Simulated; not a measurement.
Isolated molecules relaxed with PBE0-D4/def2-TZVP; ΔE leaves out vibrations. CCSD(T)/CBS adds triple-zeta CCSD(T) − MP2 to the extrapolated MP2 energy (def2 sets, frozen cores). This one scheme is used for every species. DFT in def2-TZVPP. Each species was taken in one conformer, which may not be the lowest. Close contacts that the SMILES don't draw, and that count in the energies: Al···F 2.03 Å in `N[SiH](F)[CH2][AlH2]`.

Consider the substitution at a C–Al bond: `N[SiH](F)[CH2][AlH2]` + H–F → `N[SiH](F)CF` + `[AlH3]`.

Problem. Is it downhill or uphill in electronic energy at CCSD(T)/CBS, and by how much? (Estimate.)

Solution. The program gave: Uphill: ΔE = +39.2 kcal/mol.

Problem. What do these levels give: PBE-D4, PBE0-D4, ωB97M-V, PBE, SCS-MP2/def2-TZVPP, MP2/CBS(def2)? (An estimate is asked.)

Solution. The program gave: PBE-D4 36.8, PBE0-D4 37.8, ωB97M-V 37.2, PBE 35.4, SCS-MP2/def2-TZVPP 37.1, MP2/CBS(def2) 42.7 kcal/mol.

Largest T1 diagnostic among the species: 0.011.

In def2-TZVPP, CCSD(T) changes the Hartree–Fock value by +10.3 kcal/mol (the triples alone add +1.3 kcal/mol) and MP2 changes it by +13.8 kcal/mol. From PBE to PBE0 (25 % exact exchange), in def2-TZVPP and without D4, ΔE moves by +1.2 kcal/mol.

Wall-clock times of runs on species here (2 to 12 atoms): PBE-D4/def2-TZVPP single point (4 runs), 0.2 to 1.1 s each; CCSD(T)/def2-TZVPP single point (4 runs), 0.25 to 51 s each. They ran on 2 to 4 threads of AMD EPYC 9R45 or Intel Xeon 6975P-C (where recorded). Some hosts were shared, so the times are rough. The program was a development build.
